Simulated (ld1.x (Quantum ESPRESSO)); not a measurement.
## How hard is this U (Z = 92) TM semilocal potential?

```json
{
  "Element": "uranium",
  "Generator": "ld1.x (Quantum ESPRESSO) 7.5",
  "Type": "norm-conserving Troullier–Martins (semilocal form)",
  "Functional": "BLYP",
  "Relativity": "scalar-relativistic",
  "Frozen core": "[Xe] 4f14 5d10",
  "Valence charge": "14",
  "Reference configuration": "5f3 6s2 6p6 6d2 7s1 7p0",
  "Partial waves": "6p (bound): rc 2.20 bohr; 6d (bound): rc 2.50 bohr; 5f (bound): rc 1.70 bohr; 6s (bound): rc 1.65 bohr",
  "Local potential": "the s channel",
  "Core correction": "a·sin(br)/r model core inside 1.25 bohr"
}
```

Occupied shells without a wave of their own: 7s. They enter only through the test configuration that unscreens the potential, and ld1.x also counts them in the model core charge.

The pseudo-atom Hamiltonian at the reference potential is diagonalised in spherical Bessel functions j_l(qr) that vanish at 20 bohr, with q² up to the cutoff. All-electron valence levels (Ry): 6p -1.6372, 7p -0.0705, 6d -0.1288, 5f -0.1734, 6s -3.4445, 7s -0.2816.

**Question.** How do the lowest levels (Ry) of each channel move with the cutoff, and are there ghosts?

**Answer.**

| cutoff (Ry) | p #1 | p #2 | d #1 | f #1 | s #1 | s #2 | s #3 | Σ f·Δε (mRy) |
| --- | --- | --- | --- | --- | --- | --- | --- | --- |
| 8 | -1.5914 | -0.0678 | -0.1260 | 0.0747 | -2.9231 | -0.2198 | 0.0040 | 2135.2 |
| 12 | -1.5979 | -0.0683 | -0.1283 | 0.0747 | -3.2287 | -0.2538 | -0.0012 | 1446.2 |
| 18 | -1.6274 | -0.0697 | -0.1286 | 0.0747 | -3.3923 | -0.2798 | -0.0049 | 915.3 |
| 25 | -1.6355 | -0.0704 | -0.1288 | 0.0746 | -3.4028 | -0.2834 | -0.0054 | 841.8 |
| 35 | -1.6362 | -0.0704 | -0.1288 | 0.0744 | -3.4186 | -0.2844 | -0.0055 | 804.3 |
| 40 | -1.6367 | -0.0704 | -0.1288 | 0.0740 | -3.4316 | -0.2857 | -0.0057 | 772.9 |
| 50 | -1.6371 | -0.0705 | -0.1288 | -0.0067 | -3.4419 | -0.2873 | -0.0059 | 505.8 |
| 60 | -1.6371 | -0.0705 | -0.1288 | -0.1013 | -3.4427 | -0.2875 | -0.0059 | 220.3 |
| 80 | -1.6372 | -0.0705 | -0.1288 | -0.1675 | -3.4436 | -0.2875 | -0.0060 | 19.6 |
| 100 | -1.6372 | -0.0705 | -0.1288 | -0.1732 | -3.4444 | -0.2876 | -0.0060 | 0.9 |
| 120 | -1.6372 | -0.0705 | -0.1288 | -0.1733 | -3.4444 | -0.2877 | -0.0060 | 0.3 |
| 400 | -1.6372 | -0.0705 | -0.1288 | -0.1734 | -3.4445 | -0.2877 | -0.0060 | 0.0 |

Result: no extra level below or beside the all-electron valence levels (p, d, f, s tested); the semilocal form is local in each channel, so this says nothing of the separable form that plane-wave codes build from it; 10 mRy is reached at 90 Ry and 1 mRy at 100 Ry.

ld1.x takes every shell without a wave as core, so the model core holds the 7s electrons as well and exchange and correlation see them twice. This cancels in the reference configuration, but the file is broken for other ones, and its errors say nothing about a proper core correction. 2 of 7 tests not solved or not reliable.

Cost: the calculation behind this took 9.4 s of wall time on one thread (processor not recorded).
